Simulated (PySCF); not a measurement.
Al2Br4Cl2, singlet, at a GFN2-xTB geometry (such geometries of metal compounds can be far from the true shape); HF/3-21G run with PySCF.

Here is a job for PySCF.
```python
from pyscf import gto, scf

mol = gto.M(
    atom='''
Al    1.575955    0.005173    0.008048
Al   -1.575955   -0.005173   -0.008048
Cl   -0.005018    1.560101   -0.020192
Br    2.609330   -0.000764    2.001339
Br    2.629573    0.017962   -1.974586
Cl    0.005018   -1.560101    0.020192
Br   -2.629798    0.052145    1.973678
Br   -2.609105   -0.069343   -2.000432
''',
    basis='3-21g',
    charge=0,
    spin=0,
    verbose=4,
)

mf = scf.RHF(mol)
mf.kernel()
```

The log (banner, timings and long lists left out):

```
PySCF version 2.14.0

[INPUT] verbose = 4
[INPUT] num. atoms = 8
[INPUT] num. electrons = 200
[INPUT] charge = 0
[INPUT] spin (= nelec alpha-beta = 2S) = 0
[INPUT] symmetry False subgroup None
[INPUT] Mole.unit = angstrom
[INPUT] Symbol           X                Y                Z      unit          X                Y                Z       unit  Magmom
[INPUT]  1 Al     1.575955000000   0.005173000000   0.008048000000 AA    2.978123334639   0.009775553242   0.015208515850 Bohr   0.0
[INPUT]  2 Al    -1.575955000000  -0.005173000000  -0.008048000000 AA   -2.978123334639  -0.009775553242  -0.015208515850 Bohr   0.0
[INPUT]  3 Cl    -0.005018000000   1.560101000000  -0.020192000000 AA   -0.009482645693   2.948163616660  -0.038157349907 Bohr   0.0
[INPUT]  4 Br     2.609330000000  -0.000764000000   2.001339000000 AA    4.930919068611  -0.001443750759   3.781982592411 Bohr   0.0
[INPUT]  5 Br     2.629573000000   0.017962000000  -1.974586000000 AA    4.969172794551   0.033943260649  -3.731426749400 Bohr   0.0
[INPUT]  6 Cl     0.005018000000  -1.560101000000   0.020192000000 AA    0.009482645693  -2.948163616660   0.038157349907 Bohr   0.0
[INPUT]  7 Br    -2.629798000000   0.052145000000   1.973678000000 AA   -4.969597982929   0.098539768765   3.729710878079 Bohr   0.0
[INPUT]  8 Br    -2.609105000000  -0.069343000000  -2.000432000000 AA   -4.930493880233  -0.131039278656  -3.780268610816 Bohr   0.0

nuclear repulsion = 2387.43134337834
number of shells = 68
number of NR pGTOs = 324
number of NR cGTOs = 140
basis = 3-21g
ecp = {}

******** <class 'pyscf.scf.hf.RHF'> ********
method = RHF
initial guess = minao
damping factor = 0
level_shift factor = 0
DIIS = <class 'pyscf.scf.diis.CDIIS'>
diis_start_cycle = 1
diis_space = 8
diis_damp = 0
SCF conv_tol = 1e-09
SCF conv_tol_grad = None
SCF max_cycles = 50
direct_scf = True
direct_scf_tol = 1e-13
Set gradient conv threshold to 3.16228e-05
Initial guess from minao.
init E= -11625.6946131281
  HOMO = -0.459876776289604  LUMO = -0.0398233319056678  gap/eV = 11.43024
cycle= 1 E= -11636.256584001  delta_E= -10.6  |g|= 0.554  |ddm|= 2.85
  HOMO = -0.417853275441841  LUMO = 0.0206819700811094  gap/eV = 11.93315
cycle= 2 E= -11636.3707583695  delta_E= -0.114  |g|= 0.182  |ddm|= 1.63
  HOMO = -0.4351704950763  LUMO = 0.062133571061  gap/eV = 13.53233
cycle= 3 E= -11636.3835631033  delta_E= -0.0128  |g|= 0.0232  |ddm|= 0.412
  HOMO = -0.432317180316816  LUMO = 0.0656840403557482  gap/eV = 13.55130
cycle= 4 E= -11636.383886214  delta_E= -0.000323  |g|= 0.00452  |ddm|= 0.0659
  HOMO = -0.432817267082539  LUMO = 0.0656524299462773  gap/eV = 13.56405
cycle= 5 E= -11636.383896379  delta_E= -1.02e-05  |g|= 0.000844  |ddm|= 0.0109
  HOMO = -0.432915922883417  LUMO = 0.0655625115829364  gap/eV = 13.56429
cycle= 6 E= -11636.3838969079  delta_E= -5.29e-07  |g|= 0.000188  |ddm|= 0.00264
  HOMO = -0.43289802352701  LUMO = 0.0656150494210779  gap/eV = 13.56523
cycle= 7 E= -11636.3838969446  delta_E= -3.67e-08  |g|= 4.3e-05  |ddm|= 0.000744
  HOMO = -0.432903665960897  LUMO = 0.0656118288349372  gap/eV = 13.56530
cycle= 8 E= -11636.3838969468  delta_E= -2.2e-09  |g|= 7.66e-06  |ddm|= 0.000195
  HOMO = -0.432903700571458  LUMO = 0.0656125149690501  gap/eV = 13.56532
cycle= 9 E= -11636.3838969469  delta_E= -8e-11  |g|= 8.64e-07  |ddm|= 3.54e-05
  HOMO = -0.432903755268467  LUMO = 0.0656125088395381  gap/eV = 13.56532
Extra cycle  E= -11636.3838969469  delta_E= 1.82e-11  |g|= 3.43e-07  |ddm|= 2.84e-06
converged SCF energy = -11636.3838969469
```
